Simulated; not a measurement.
Reaction (ligand exchange at the Si–C bond): `C=C(F)[SiH3]` + `C[NH][AlH][F]` → `C[N]([SiH3])[AlH][F]` + `C=CF`

Program: an electronic-structure code. Geometries: PBE0-D4/def2-TZVP. ΔE: electronic, gas phase. CCSD(T)/CBS is the MP2 limit (def2-TZVPP, def2-QZVPP) plus CCSD(T) − MP2 in def2-TZVPP, frozen cores. DFT in def2-TZVPP. Each species was taken in one conformer, which may not be the lowest.

`C=C(F)[SiH3]`:

Cartesian coordinates in Å:
```
C -1.052 1.029 0.564
C -0.662 -0.022 -0.140
F -1.586 -0.728 -0.834
Si 1.089 -0.679 -0.298
H -2.091 1.337 0.597
H -0.323 1.601 1.122
H 1.971 0.195 0.513
H 1.147 -2.077 0.199
H 1.506 -0.656 -1.723
```

`C[NH][AlH][F]`:

Z-matrix (Å, degrees):
```
C
N 1 1.448
H 1 1.096 2 112.3
H 1 1.093 2 110.0 3 119.1
H 1 1.096 2 112.3 3 -121.7
Al 2 1.758 1 127.2 3 -119.0
H 2 1.009 1 112.3 3 61.0
F 6 1.652 2 117.9 1 -180.0
H 6 1.571 2 122.1 1 0.0
```

`C[N]([SiH3])[AlH][F]`:

Cartesian coordinates in Å:
```
C 0.155 0.329 1.423
N 0.130 -0.023 0.003
Si -1.418 0.074 -0.763
Al 1.642 -0.505 -0.786
F 1.627 -0.910 -2.383
H 1.166 0.248 1.834
H -0.489 -0.332 2.015
H -0.181 1.359 1.590
H -1.259 -0.305 -2.188
H -1.971 1.455 -0.662
H -2.395 -0.838 -0.101
H 2.992 -0.551 0.017
```

`C=CF`:

Cartesian coordinates in Å:
```
C 0.657 -0.188 0.157
C -0.560 0.231 -0.117
F -1.502 -0.581 -0.607
H 0.952 -1.217 -0.003
H 1.380 0.512 0.552
H -0.927 1.243 0.017
```

```tsv
level	ΔE (eV)
r2SCAN-D4	-0.55
CCSD/def2-TZVPP	-0.59
```

Problem. What does CCSD(T)/CBS give? (An estimate is asked.)

Solution. The calculation gave: -0.58 eV. The listed levels differ from it by 0.03, -0.01 eV.

Largest T1 diagnostic among the species: 0.013.

The D4 term adds −0.06 eV with B3LYP and −0.03 eV with PBE0; it sums over pairs of atoms, weighted by their polarisabilities, and B3LYP, whose exchange is more repulsive, gets the larger term. From PBE to PBE0 (25 % exact exchange), in def2-TZVPP and without D4, ΔE moves by −0.05 eV.

B3LYP here is the variant with VWN-RPA as its local correlation; programs differ in this.

CCSD(T)/CBS has its own doubt, a few kJ/mol and more with outer-core shells, so smaller differences from it don't rank the levels.

Wall-clock times of runs on species here (6 to 12 atoms): PBE0-D4/def2-TZVPP single point (4 runs), 1.1 to 3.5 s each on 2 to 4 threads; r2SCAN-D4/def2-TZVPP single point (4 runs), 2.2 to 6 s each on 2 to 4 threads; MP2/def2-QZVPP single point (4 runs), 5.5 to 26 s each on 2 to 4 threads; PBE0-D4/def2-TZVP relaxation (4 runs), 8 to 28 s each on 2 to 4 threads; CCSD(T)/def2-TZVPP single point (4 runs), 9 s to 8.8 min each on 2 to 4 threads; PBE0-D4/def2-TZVP vibrational analysis (3 runs), 30 s to 2.2 min each on 2 threads. They ran on Arm Neoverse V1 or Arm Neoverse V2 (where recorded). Some hosts were shared with other jobs. The program was a development build.
